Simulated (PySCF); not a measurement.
CH₈AlO₂P, singlet, at a GFN2-xTB geometry (such geometries of metal compounds can be far from the true shape); HF/6-31G, IEF-PCM(water) in PySCF.

This input is right and runs as meant.

Here is a job for PySCF.
```python
from pyscf import gto, scf, solvent

mol = gto.Mole()
mol.atom = '''
    Al    0.03663338    0.30821059    0.67224914
    C     2.01338242    0.51628974    0.83249100
    H     2.51305068   -0.44081725    0.98698615
    H     2.30113071    1.14704617    1.67478129
    H     2.45839339    0.96939095   -0.05505056
    O    -0.75877123   -0.78295753    1.62815956
    H    -1.11643530   -1.37328375    2.27145747
    O    -0.82008530    1.51599107   -0.10057903
    H    -1.25470917    2.33731497   -0.27220438
    P    -0.22420430   -0.84928486   -1.58548184
    H     0.02861168   -2.01455210   -2.30037905
    H     0.08869455   -0.00456827   -2.63326891
    H    -1.58134803   -0.85000202   -1.84492369
'''
mol.basis = '6-31g'
mol.verbose = 4
mol.build()

mf = scf.RHF(mol)
mf = mf.PCM()
mf.with_solvent.method = 'IEF-PCM'
mf.with_solvent.eps = 78.3553
mf.kernel()
```

It converges to -774.85871 Eh.

Edit:
```diff
 mf = mf.PCM()
-mf.with_solvent.method = 'IEF-PCM'
+mf.with_solvent.method = 'IEFPCM-SMD'
 mf.with_solvent.eps = 78.3553
```

Problem. Predict the outcome of the edited job.

Solution. The model's name is misspelt. The program stops before any SCF cycle: `RuntimeError: Unknown implicit solvent model: IEFPCM-SMD`.

Edit:
```diff
 mf.with_solvent.method = 'IEF-PCM'
-mf.with_solvent.eps = 78.3553
+mf.with_solvent.eps = 'water'
 mf.kernel()
```

Problem. What happens when this is run?

Solution. Eps was given the solvent's name. The program stops before any SCF cycle: `TypeError: unsupported operand type(s) for -: 'str' and 'float'`.
